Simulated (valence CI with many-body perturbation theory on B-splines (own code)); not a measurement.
Fl⁸³⁺: electric-dipole lines

Computed by valence CI with perturbative core correlation (CI+MBPT): three valence electrons over a frozen Dirac-Fock core [Ar] 3d10, a basis of 11 s, 11 p, 10 d, 8 f, 5 g, 2 h functions for each j, with the one-electron correlation potential Σ1, the two-electron term Σ2, the three-electron term Σ3, Breit, model QED; selected CI, second order for the rest, scaled by the run's own slope (own B-spline code, finite nucleus).

No measured spectrum was set against this ion. As an estimate, large intervals hold to a few tenths of a per cent, small ones and those within an open d or f shell to about a per cent. The list stops below the first excitations out of the core. The start configuration was taken from a lighter ion of the sequence.

Lines 1 to 50 of 600 in falling wavelength, among levels below 3344.2 eV, chosen from the strongest by gf and those to the six lowest levels. Wavelengths and rates use the calculated energies. Electric multipoles are in the length gauge, E1 and E2 with the static RPA response of the core. Weak lines are less certain than strong ones. Lines between different terms over intervals too small for the method are left out, as are lines whose strength nearly cancels. The highest levels of a list are the least certain.

Levels are named by their leading jj configuration (3d3/2^4 stands for four electrons in 3d with j = 3/2), which in mixed levels can hold well under half, so a name can repeat and another be missing. Letters in brackets count levels of one name in rising energy.

| λ vac (nm) | Upper | Lower | A (s⁻¹) | log gf | Branch % |
| --- | --- | --- | --- | --- | --- |
| 11.29 | (4s^2 5p1/2) J=1/2 | (4s^2 5s) J=1/2 | 4.80e+10 | -0.74 | 0.1 |
| 7.213 | (4s 4p1/2 4d3/2) J=3/2 [a] | (4s^2 4d3/2) J=3/2 | 5.72e+09 | -1.75 | 0.3 |
| 7.130 | (4p1/2 4p3/2 4d3/2) J=3/2 [a] | (4s 4p3/2 4d3/2) J=1/2 [b] | 6.59e+09 | -1.70 | 0.0 |
| 6.932 | (4p1/2 4p3/2 4d3/2) J=5/2 [a] | (4s 4p3/2 4d3/2) J=3/2 [b] | 1.22e+10 | -1.28 | 0.1 |
| 6.891 | (4p1/2 4d3/2^2) J=5/2 | (4s 4d3/2^2) J=5/2 | 2.31e+10 | -1.01 | 0.2 |
| 6.699 | (4p1/2 4p3/2 4d3/2) J=7/2 | (4s 4p3/2 4d3/2) J=5/2 [b] | 2.43e+10 | -0.88 | 0.1 |
| 6.637 | (4s 4p1/2 4f5/2) J=5/2 [a] | (4s^2 4f5/2) J=5/2 | 5.82e+09 | -1.64 | 0.3 |
| 6.591 | (4s 4p1/2 4p3/2) J=3/2 [a] | (4s^2 4p3/2) J=3/2 | 8.09e+09 | -1.68 | 1.4 |
| 6.578 | (4s 4p1/2 4d3/2) J=5/2 | (4s^2 4d3/2) J=3/2 | 4.29e+10 | -0.78 | 28.8 |
| 6.564 | (4p1/2 4p3/2 4d5/2) J=5/2 [a] | (4s 4p3/2 4d5/2) J=3/2 [b] | 4.28e+09 | -1.78 | 0.0 |
| 6.533 | (4s 4p1/2 4d5/2) J=5/2 [a] | (4s^2 4d5/2) J=5/2 | 5.94e+09 | -1.64 | 0.2 |
| 6.523 | (4p1/2 4p3/2 4d5/2) J=7/2 [a] | (4s 4p3/2 4d5/2) J=7/2 [b] | 1.04e+10 | -1.28 | 0.0 |
| 6.507 | (4s 4p1/2 4f7/2) J=7/2 [a] | (4s^2 4f7/2) J=7/2 | 3.48e+09 | -1.75 | 0.5 |
| 6.436 | (4p1/2 4d3/2^2) J=5/2 | (4s 4d3/2^2) J=3/2 | 3.94e+10 | -0.83 | 0.3 |
| 6.343 | (4p1/2 4p3/2 4d5/2) J=9/2 | (4s 4p3/2 4d5/2) J=7/2 [b] | 2.17e+10 | -0.88 | 0.1 |
| 6.255 | (4p1/2 4p3/2^2) J=3/2 | (4s 4p3/2^2) J=3/2 | 1.33e+10 | -1.51 | 0.0 |
| 6.225 | (4p1/2 4p3/2 4d5/2) J=5/2 [b] | (4s 4p3/2 4d5/2) J=5/2 [b] | 1.68e+10 | -1.23 | 0.1 |
| 6.189 | (4p1/2 4p3/2 4d5/2) J=7/2 [b] | (4s 4p3/2 4d5/2) J=5/2 [b] | 4.25e+10 | -0.71 | 0.2 |
| 6.186 | (4p1/2^2 4d3/2) J=3/2 | (4s 4p1/2 4d3/2) J=3/2 [b] | 3.97e+10 | -1.04 | 8.9 |
| 6.177 | (4p1/2 4p3/2^2) J=5/2 | (4s 4p3/2^2) J=3/2 | 3.74e+10 | -0.89 | 0.1 |
| 6.176 | (4p1/2 4p3/2 4d3/2) J=5/2 [a] | (4s 4p3/2 4d3/2) J=7/2 | 4.29e+09 | -1.83 | 0.0 |
| 6.162 | (4p1/2 4d3/2^2) J=1/2 | (4s 4d3/2^2) J=1/2 | 8.54e+10 | -1.01 | 0.2 |
| 6.155 | (4s 4p1/2 4f5/2) J=7/2 | (4s^2 4f5/2) J=5/2 | 6.36e+10 | -0.54 | 3.7 |
| 6.089 | (4s 4p1/2 4d5/2) J=7/2 | (4s^2 4d5/2) J=5/2 | 5.82e+10 | -0.59 | 2.6 |
| 6.085 | (4p1/2 4p3/2 4d5/2) J=7/2 [a] | (4s 4p3/2 4d5/2) J=7/2 [a] | 8.58e+09 | -1.42 | 0.0 |
| 6.054 | (4s 4p1/2 4p3/2) J=5/2 | (4s^2 4p3/2) J=3/2 | 5.30e+10 | -0.76 | 96.3 |
| 6.042 | (4s 4p1/2 4f7/2) J=9/2 | (4s^2 4f7/2) J=7/2 | 7.91e+10 | -0.36 | 11.2 |
| 6.036 | (4p1/2 4p3/2 4d3/2) J=3/2 [b] | (4s 4p3/2 4d3/2) J=1/2 [b] | 8.41e+09 | -1.74 | 0.0 |
| 6.029 | (4p1/2^2 4d3/2) J=3/2 | (4s 4p1/2 4d3/2) J=1/2 | 3.71e+10 | -1.09 | 8.3 |
| 5.961 | (4p1/2 4p3/2 4d3/2) J=5/2 [a] | (4s 4p3/2 4d3/2) J=5/2 [a] | 3.79e+10 | -0.92 | 0.2 |
| 5.944 | (4p1/2 4p3/2 4d3/2) J=1/2 [b] | (4s 4p3/2 4d3/2) J=1/2 [b] | 3.08e+10 | -1.49 | 0.0 |
| 5.935 | (4p1/2 4p3/2 4d3/2) J=3/2 [b] | (4s 4p3/2 4d3/2) J=5/2 [b] | 9.72e+09 | -1.69 | 0.0 |
| 5.928 | (4p1/2 4p3/2 4d5/2) J=9/2 | (4s 4p3/2 4d5/2) J=7/2 [a] | 2.53e+10 | -0.88 | 0.1 |
| 5.919 | (4p1/2 4p3/2 4d3/2) J=5/2 [a] | (4s 4p3/2 4d3/2) J=3/2 [a] | 2.60e+10 | -1.09 | 0.1 |
| 5.912 | (4s 4p1/2 4f7/2) J=7/2 [b] | (4s^2 4f7/2) J=7/2 | 6.02e+10 | -0.60 | 7.3 |
| 5.898 | (4s 4p1/2 4f5/2) J=5/2 [b] | (4s^2 4f5/2) J=5/2 | 5.90e+10 | -0.73 | 3.4 |
| 5.895 | (4p1/2 4p3/2 4d3/2) J=5/2 [b] | (4s 4p3/2 4d3/2) J=5/2 [b] | 2.72e+10 | -1.07 | 0.0 |
| 5.882 | (4s 4p1/2 4f5/2) J=3/2 | (4s^2 4f5/2) J=5/2 | 7.45e+10 | -0.81 | 3.6 |
| 5.853 | (4p1/2^2 4p3/2) J=3/2 | (4s 4p1/2 4p3/2) J=1/2 | 3.20e+10 | -1.18 | 0.2 |
| 5.839 | (4s 4p1/2 4d3/2) J=1/2 | (4s^2 4d3/2) J=3/2 | 7.48e+10 | -1.12 | 0.1 |
| 5.836 | (4p1/2 4p3/2 4d3/2) J=3/2 [a] | (4s 4p3/2 4d3/2) J=5/2 [a] | 2.22e+10 | -1.34 | 0.1 |
| 5.831 | (4s 4p1/2 4f7/2) J=5/2 | (4s^2 4f7/2) J=7/2 | 7.50e+10 | -0.64 | 7.2 |
| 5.830 | (4p1/2 4p3/2 4d5/2) J=3/2 [b] | (4s 4p3/2 4d5/2) J=3/2 [b] | 4.76e+10 | -1.01 | 0.2 |
| 5.828 | (4p1/2 4p3/2 4d5/2) J=3/2 [a] | (4s 4p3/2 4d5/2) J=3/2 [a] | 1.69e+10 | -1.46 | 0.1 |
| 5.825 | (4p1/2 4p3/2 4d5/2) J=1/2 | (4s 4p3/2 4d5/2) J=3/2 [b] | 7.72e+10 | -1.10 | 0.3 |
| 5.823 | (4p1/2 4p3/2 4d3/2) J=7/2 | (4s 4p3/2 4d3/2) J=7/2 | 4.79e+10 | -0.71 | 0.2 |
| 5.812 | (4p1/2 4p3/2 4d3/2) J=3/2 [a] | (4s 4p3/2 4d3/2) J=1/2 [a] | 1.42e+10 | -1.54 | 0.0 |
| 5.796 | (4s 4p1/2 4d5/2) J=5/2 [b] | (4s^2 4d5/2) J=5/2 | 5.99e+10 | -0.74 | 2.4 |
| 5.795 | (4p1/2 4p3/2 4d3/2) J=3/2 [a] | (4s 4p3/2 4d3/2) J=3/2 [a] | 4.32e+10 | -1.06 | 0.1 |
| 5.792 | (4p1/2 4p3/2 4d3/2) J=1/2 [a] | (4s 4p3/2 4d3/2) J=1/2 [a] | 6.19e+10 | -1.21 | 0.2 |

Cost: a run of the calculation behind this took 86 s on one thread of Arm Neoverse V1. The host was shared with other jobs.
